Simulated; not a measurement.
All-electron atom: Fm76+ in [Ar] 3d6. Method: non-relativistic Kohn-Sham, TPSS, spin-polarised, spherical densities, point nucleus; open shells are filled with parallel spins first (spin-orbit coupling, left out, can overturn this in heavy ions); meta-GGA in the generalised Kohn-Sham scheme; relativity is left out, which matters for an element this heavy; computed with a radial shooting solver on a logarithmic mesh with Libxc functionals.

Unscreened Slater integrals over Kohn-Sham orbitals (hartree). They are taken over the spin-up orbitals.

integral    value
F0(3d,3d)  7.4827
F2(3d,3d)  3.8977
F4(3d,3d)  2.5287
F0(3d,3p)  6.7864
F2(3d,3p)  3.2295
G1(3d,3p)  3.2655
G3(3d,3p)  2.2343
F0(3d,3s)  6.5304
G2(3d,3s)  2.2807
F0(3p,3p)  6.3846
F2(3p,3p)  3.2156
F0(3p,3s)  6.1740
G1(3p,3s)  3.9089
F0(3s,3s)  6.0053

Derived for the open shells (J is the average intra-shell exchange parameter used in DFT+U). 3d: Racah B = F2/49 - 5 F4/441 = 0.05088 hartree, C = 35 F4/441 = 0.2007 hartree, C/B = 3.94, F4/F2 = 0.649, J = (F2 + F4)/14 = 0.4590 hartree.

Cost: the calculation behind this needed 0.09 s of wall time on one thread (processor not recorded).
